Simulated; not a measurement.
C3H6GeO can be A, `CC#C[O][GeH3]`, or B, `CC#[C][GeH2][OH]`.

Calculated with an electronic-structure code (gas phase, PBE0-D4/def2-TZVP geometries, no zero-point term in ΔE). CBS: MP2 limit from def2 TZ/QZ plus the TZ coupled-cluster correction, frozen cores. Functionals use def2-TZVPP. B3LYP here is the variant with VWN-RPA as its local correlation; programs differ in this. For Ge outer-core shells are correlated without core-valence functions, which leaves a few kJ/mol of doubt a bond. Scalar relativity is left out up to krypton. Each species was taken in one conformer, which may not be the lowest.

A:

```xyz
11

C     0.891   -0.227    2.349
C     0.706   -0.252    0.907
C     0.574   -0.281   -0.287
O     0.449   -0.320   -1.576
Ge   -1.099    0.325   -2.277
H     1.842    0.240    2.619
H     0.095    0.340    2.839
H     0.885   -1.236    2.770
H    -1.200    1.798   -1.865
H    -0.901    0.128   -3.780
H    -2.241   -0.517   -1.698
```

B:

```xyz
11

C    -0.674   -1.263    2.056
C    -0.226   -0.653    0.821
C     0.144   -0.148   -0.212
Ge    0.731    0.663   -1.820
O    -0.075    2.238   -2.014
H    -0.164   -2.215    2.224
H    -0.465   -0.613    2.909
H    -1.749   -1.454    2.028
H     0.302   -0.148   -3.044
H     2.256    0.854   -1.753
H    -0.081    2.741   -1.196
```

Which isomer does CCSD(T)/CBS put lower? Give the gap. (An estimate is asked.)

The program gave: B, by 119.1 kJ/mol.

Give E(B) − E(A) in kJ/mol with HF/def2-TZVPP, MP2/def2-TZVPP, B2PLYP, PBE-D4, B3LYP, ωB97M-V, CCSD/def2-TZVPP. (An estimate is asked.)

The calculation gave: HF/def2-TZVPP -109.0, MP2/def2-TZVPP -124.6, B2PLYP -109.7, PBE-D4 -95.0, B3LYP -99.8, ωB97M-V -107.6, CCSD/def2-TZVPP -118.0. None reverses the order clearly.

Largest T1 diagnostic: 0.012.

In def2-TZVPP, CCSD(T) changes the Hartree–Fock value by −9.6 kJ/mol (the triples alone add −0.6 kJ/mol) and MP2 changes it by −15.6 kJ/mol. From PBE to PBE0 (25 % exact exchange), in def2-TZVPP and without D4, E(B) − E(A) moves by −4.6 kJ/mol.

Wall times of runs on species here (11 atoms): PBE-D4/def2-TZVPP single point (2 runs), 2.1 to 2.6 s each; PBE0-D4/def2-TZVPP single point (2 runs), 2.7 to 3.3 s each; wB97M-V/def2-TZVPP single point (2 runs), 10 to 13 s each; PBE0-D4/def2-TZVP relaxation (2 runs), 26 to 30 s each; CCSD(T)/def2-TZVPP single point (2 runs), 3.5 to 4.4 min each. They ran on 4 threads of Arm Neoverse V1 or Arm Neoverse V2. The hosts were shared with other jobs. The program was a development build.
